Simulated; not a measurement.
All-electron atom: Rn2+ in [Hg] 6p(up 2, down 2) (spins set by hand, not the high-spin state).

Method: scalar-relativistic Kohn-Sham, LDA (Slater exchange, Perdew-Wang correlation), spin-polarised, spherical densities, finite nucleus; Fermi nuclear charge, rms radius 5.6915 fm; computed with a radial shooting solver on a logarithmic mesh with Libxc functionals.

Energy parts (hartree):
| part | energy |
|---|---|
| total | -23533.9915 |
| kinetic | 26958.7677 |
| electron-nucleus | -58974.6952 |
| Hartree | 8888.5869 |
| exchange-correlation | -406.6510 |

Orbitals (lengths in bohr, moments of r in powers of bohr; <r^-3> diverges for s and p1/2; r(90%) holds 90 % of the orbital's charge):
orbital  occ.  eigenvalue (hartree)   <1/r>       <r^4>  r(90%)  <r^-3>
1s          2             -3619.697   109.1   2.790e-07  0.0277       -
2s          2             -659.8682   25.68  0.00003943  0.0986       -
2p          6             -560.1499   22.17  0.00003378  0.0948   35820
3s          2             -162.3856   9.507    0.001403   0.240       -
3p          6             -134.1756   8.502    0.001601   0.248    8460
3d         10             -107.0302   7.948    0.001229   0.233   994.8
4s          2             -39.24119   4.122     0.02967   0.511       -
4p          6             -29.99782   3.678     0.04025   0.552    2141
4d         10             -19.81798   3.317     0.05239   0.592   225.6
4f         14              -8.71445   2.951     0.07189   0.639   48.02
5s          2              -8.14384   1.795      0.6190    1.09       -
5p          6              -5.43226   1.547       1.054    1.25   449.9
5d         10              -2.43378   1.225       2.743    1.59   34.86
6s          2              -1.50088  0.7188       19.22    2.58       -
6p          4              -0.92656  0.5681       47.43    3.24   60.22

The highest occupied level is 6p at -25.213 eV. Summed over all electrons, <r^2> = 55.86 bohr^2, which gives a Langevin (diamagnetic) susceptibility term of -44.2 x 10^-6 cm^3/mol.

Run time: the run behind this took 0.32 s of wall time on one thread (processor not recorded).
